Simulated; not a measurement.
Reactions of `[CH3][AlH][Br]`.

Gas-phase electronic energies from the program, PBE0-D4/def2-TZVP geometries. CCSD(T)/CBS is the MP2 limit (def2-TZVPP, def2-QZVPP) plus CCSD(T) − MP2 in def2-TZVPP, frozen cores. This one scheme is used for every species. DFT in def2-TZVPP. Elements past krypton have def2 core potentials. For Br, Se, Sn, Te outer-core shells are correlated without core-valence functions, which leaves a few kJ/mol of doubt a bond. Scalar relativity is left out up to krypton. Each species was taken in one conformer, which may not be the lowest.

```tsv
reaction	ωB97X-V (kJ/mol)
`[CH3][AlH][Br]` + `C[SeH]` → `[CH3][AlH][Se]C` + HBr	53
`[CH3][AlH][Br]` + `[CH2]1[AlH][SnH2]1` → `[CH3][Al]1[CH2][SnH2]1` + `[AlH2][Br]`	0
`[CH3][AlH][Br]` + CH₃OH → `C[O][AlH][Br]` + CH₄	-143
`[CH3][AlH][Br]` + `O[SiH](F)[TeH]` → `C[Te][SiH](O)F` + `[AlH2][Br]`	49
`[CH3][AlH][Br]` + H₂S → `[SH][AlH][Br]` + CH₄	-117
`[CH3][AlH][Br]` + `O[SiH2][SiH3]` → `[CH3][AlH][O][SiH2][SiH3]` + HBr	4
`[CH3][AlH][Br]` + H₂O → `[CH3][AlH][OH]` + HBr	28
```

(1) Give the CCSD(T)/CBS values in the same order. (An estimate is asked.)

Largest T1 diagnostic: 0.014, for `[CH2]1[AlH][SnH2]1`.

Answers

(1) The program gave: 49, -2, -143, 44, -120, 5, 33 kJ/mol.

Wall times of runs on species here (2 to 14 atoms): PBE0-D4/def2-TZVPP single point (18 runs), 0.2 to 6 s each; PBE0-D4/def2-TZVP vibrational analysis (16 runs), 0.8 s to 3.5 min each. They ran on 2 to 4 threads of various AMD EPYC, Arm Neoverse and Intel Xeon processors (where recorded). Some hosts were shared, and the program was a development build.
